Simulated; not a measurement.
Ionisation of the neptunium ion Np3+, [Rn] 5f4, to [Rn] 5f3 as the strength of local exchange is varied. Calculated with a radial shooting solver on a logarithmic mesh with Libxc functionals: scalar-relativistic Kohn-Sham, Slater X-alpha exchange (alpha = 2/3 is LDA exchange), no correlation, spin-polarised, spherical densities, point nucleus; open shells are filled with parallel spins first (spin-orbit coupling, left out, can overturn this in heavy ions).

alpha = 0.646: E(Np3+) (hartree) -28727.6984; exchange (hartree) -442.2726; IE (eV) 33.210; -e of the level emptied (eV) 26.228 (5f); <r> of it (bohr) 1.354
alpha = 0.667: E(Np3+) (hartree) -28742.1977; exchange (hartree) -456.8831; IE (eV) 33.748; -e of the level emptied (eV) 26.728 (5f); <r> of it (bohr) 1.346
alpha = 0.672: E(Np3+) (hartree) -28745.6510; exchange (hartree) -460.3640; IE (eV) 33.877; -e of the level emptied (eV) 26.847 (5f); <r> of it (bohr) 1.344
alpha = 0.728: E(Np3+) (hartree) -28784.3568; exchange (hartree) -499.4058; IE (eV) 35.337; -e of the level emptied (eV) 28.207 (5f); <r> of it (bohr) 1.325
alpha = 0.889: E(Np3+) (hartree) -28895.9292; exchange (hartree) -612.2282; IE (eV) 39.714; -e of the level emptied (eV) 32.316 (5f); <r> of it (bohr) 1.273
alpha = 0.956: E(Np3+) (hartree) -28942.4880; exchange (hartree) -659.4310; IE (eV) 41.612; -e of the level emptied (eV) 34.109 (5f); <r> of it (bohr) 1.254
alpha = 0.981: E(Np3+) (hartree) -28959.8800; exchange (hartree) -677.0819; IE (eV) 42.331; -e of the level emptied (eV) 34.790 (5f); <r> of it (bohr) 1.247

NIST Atomic Spectra Database: 33.8 +/- 0.4 eV (semi-empirical). The Delta-SCF value meets it near alpha = 0.67. Open shells are spherical and high-spin; term and fine-structure splittings are not resolved. Spin-orbit splitting is averaged out at the scalar-relativistic level.

Timing: 14 timed runs behind this took 0.25 to 0.32 s of wall time each (median 0.26 s), on one thread (processor not recorded).
